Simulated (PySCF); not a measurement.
C₄H₁₃N₂Si, charge -1, singlet, at a GFN2-xTB geometry (a state made from the parent by changing its charge), with bond 14-4 at 1.6 times its length; PySCF with M062X/STO-3G.

The PySCF input:
```python
from pyscf import gto, scf, dft

mol = gto.Mole()
mol.atom = '''
    C    -1.423567   -0.503172   -1.293340
    C    -1.120094    0.245837    0.005731
    C    -2.005970    1.510717    0.061400
    C    -1.497658   -0.659112    1.201540
    N     0.257154    0.633807    0.026085
    Si    1.625942   -0.479946   -0.273901
    N     2.988032   -0.227228    0.616039
    H    -1.112889    0.100930   -2.141874
    H    -0.866675   -1.433595   -1.316085
    H    -2.490315   -0.719590   -1.375582
    H    -3.064857    1.252471    0.015216
    H    -1.822239    2.058772    0.985322
    H    -1.764796    2.164013   -0.775022
    H    -0.462120   -2.055284    1.194765
    H    -2.539522   -0.979842    1.148123
    H    -1.341150   -0.125125    2.138715
    H     0.443138    1.172681    0.862379
    H     1.166179   -1.874552    0.053350
    H     1.593371   -0.443603   -1.785937
    H     3.454457    0.666731    0.481853
'''
mol.basis = 'sto-3g'
mol.charge = -1
mol.spin = 0
mol.verbose = 4
mol.build()

mf = dft.RKS(mol)
mf.xc = 'm062x'
mf.diis = False
mf.max_cycle = 100
mf.kernel()
```

The log (banner, timings and long lists left out):

```
PySCF version 2.14.0

[INPUT] verbose = 4
[INPUT] num. atoms = 20
[INPUT] num. electrons = 66
[INPUT] charge = -1
[INPUT] spin (= nelec alpha-beta = 2S) = 0
[INPUT] symmetry False subgroup None
[INPUT] Mole.unit = angstrom
[INPUT] Symbol           X                Y                Z      unit          X                Y                Z       unit  Magmom
[...]
nuclear repulsion = 395.588016477163
number of shells = 36
number of NR pGTOs = 156
number of NR cGTOs = 52
basis = sto-3g
ecp = {}

******** <class 'pyscf.dft.rks.RKS'> ********
method = RKS
initial guess = minao
damping factor = 0
level_shift factor = 0
DIIS disabled
SCF conv_tol = 1e-09
SCF conv_tol_grad = None
SCF max_cycles = 100
direct_scf = True
direct_scf_tol = 1e-13
XC library pyscf.dft.libxc version 7.1.2
    S. Lehtola, C. Steigemann, M. J. T. Oliveira, and M. A. L. Marques,  SoftwareX 7, 1–5 (2018)
XC functionals = m062x
    Y. Zhao and D. G. Truhlar,  Theor. Chem. Acc. 120, 215 (2008)
    Y. Zhao and D. G. Truhlar,  Theor. Chem. Acc. 120, 215 (2008)
radial grids:
    Treutler-Ahlrichs [JCP 102, 346 (1995); DOI:10.1063/1.469408] (M4) radial grids

becke partition: Becke, JCP 88, 2547 (1988); DOI:10.1063/1.454033
pruning grids: <function nwchem_prune>
grids dens level: 3
symmetrized grids: False
atomic radii adjust function: <function treutler_atomic_radii_adjust>
small_rho_cutoff = 0
Set gradient conv threshold to 3.16228e-05
Initial guess from minao.
tot grids = 230960
init E= -552.90873101678
[...]
cycle= 1 E= -552.033076762556  delta_E= 0.876  |g|= 0.746  |ddm|= 5.32
[...]
cycle= 2 E= -550.410939810877  delta_E= 1.62  |g|= 1.55  |ddm|= 4.14
[...]
cycle= 3 E= -542.659821136996  delta_E= 7.75  |g|= 2.39  |ddm|= 9.37
[...]
cycle= 4 E= -513.665377016452  delta_E=   29  |g|= 4.74  |ddm|= 16.7
[...]
cycle= 5 E= -509.105933733292  delta_E= 4.56  |g|= 3.93  |ddm|= 20.4
[...]
cycle= 6 E= -397.595945677053  delta_E=  112  |g|= 4.49  |ddm|= 26.8
[...]
cycle= 7 E= -501.911633122442  delta_E= -104  |g|= 3.48  |ddm|= 26.2
[...]
cycle= 8 E= -397.374595050853  delta_E=  105  |g|= 4.22  |ddm|= 26.2
[...]
cycle= 9 E= -501.903796673034  delta_E= -105  |g|= 3.47  |ddm|= 26.2
[...]
cycle= 10 E= -397.374025041497  delta_E=  105  |g|= 4.22  |ddm|= 26.2
[...]
cycle= 11 E= -501.903772202924  delta_E= -105  |g|= 3.47  |ddm|= 26.2
[...]
cycle= 12 E= -397.374022822063  delta_E=  105  |g|= 4.22  |ddm|= 26.2
[...]
cycle= 13 E= -501.90377210622  delta_E= -105  |g|= 3.47  |ddm|= 26.2
[...]
[...]
[...]
cycle= 69 E= -501.90377210582  delta_E= -105  |g|= 3.47  |ddm|= 26.2
[...]
cycle= 70 E= -397.374022812962  delta_E=  105  |g|= 4.22  |ddm|= 26.2
[...]
cycle= 71 E= -501.90377210582  delta_E= -105  |g|= 3.47  |ddm|= 26.2
[...]
cycle= 72 E= -397.374022812962  delta_E=  105  |g|= 4.22  |ddm|= 26.2
[...]
cycle= 73 E= -501.90377210582  delta_E= -105  |g|= 3.47  |ddm|= 26.2
[...]
cycle= 74 E= -397.374022812962  delta_E=  105  |g|= 4.22  |ddm|= 26.2
[...]
cycle= 75 E= -501.90377210582  delta_E= -105  |g|= 3.47  |ddm|= 26.2
[...]
cycle= 76 E= -397.374022812963  delta_E=  105  |g|= 4.22  |ddm|= 26.2
[...]
cycle= 77 E= -501.903772105821  delta_E= -105  |g|= 3.47  |ddm|= 26.2
[...]
cycle= 78 E= -397.374022812962  delta_E=  105  |g|= 4.22  |ddm|= 26.2
[...]
cycle= 79 E= -501.903772105821  delta_E= -105  |g|= 3.47  |ddm|= 26.2
[...]
cycle= 80 E= -397.374022812962  delta_E=  105  |g|= 4.22  |ddm|= 26.2
[...]
cycle= 81 E= -501.90377210582  delta_E= -105  |g|= 3.47  |ddm|= 26.2
[...]
cycle= 82 E= -397.374022812962  delta_E=  105  |g|= 4.22  |ddm|= 26.2
[...]
cycle= 83 E= -501.90377210582  delta_E= -105  |g|= 3.47  |ddm|= 26.2
[...]
cycle= 84 E= -397.374022812962  delta_E=  105  |g|= 4.22  |ddm|= 26.2
[...]
cycle= 85 E= -501.90377210582  delta_E= -105  |g|= 3.47  |ddm|= 26.2
[...]
cycle= 86 E= -397.374022812962  delta_E=  105  |g|= 4.22  |ddm|= 26.2
[...]
cycle= 87 E= -501.90377210582  delta_E= -105  |g|= 3.47  |ddm|= 26.2
[...]
cycle= 88 E= -397.374022812962  delta_E=  105  |g|= 4.22  |ddm|= 26.2
[...]
cycle= 89 E= -501.903772105821  delta_E= -105  |g|= 3.47  |ddm|= 26.2
[...]
cycle= 90 E= -397.374022812962  delta_E=  105  |g|= 4.22  |ddm|= 26.2
[...]
cycle= 91 E= -501.90377210582  delta_E= -105  |g|= 3.47  |ddm|= 26.2
[...]
cycle= 92 E= -397.374022812963  delta_E=  105  |g|= 4.22  |ddm|= 26.2
[...]
cycle= 93 E= -501.90377210582  delta_E= -105  |g|= 3.47  |ddm|= 26.2
[...]
cycle= 94 E= -397.374022812962  delta_E=  105  |g|= 4.22  |ddm|= 26.2
[...]
cycle= 95 E= -501.90377210582  delta_E= -105  |g|= 3.47  |ddm|= 26.2
[...]
cycle= 96 E= -397.374022812962  delta_E=  105  |g|= 4.22  |ddm|= 26.2
[...]
cycle= 97 E= -501.90377210582  delta_E= -105  |g|= 3.47  |ddm|= 26.2
[...]
cycle= 98 E= -397.374022812962  delta_E=  105  |g|= 4.22  |ddm|= 26.2
[...]
cycle= 99 E= -501.903772105821  delta_E= -105  |g|= 3.47  |ddm|= 26.2
[...]
cycle= 100 E= -397.374022812962  delta_E=  105  |g|= 4.22  |ddm|= 26.2
SCF not converged.
SCF energy = -397.374022812962
```

The run did not converge; its last values are not results.
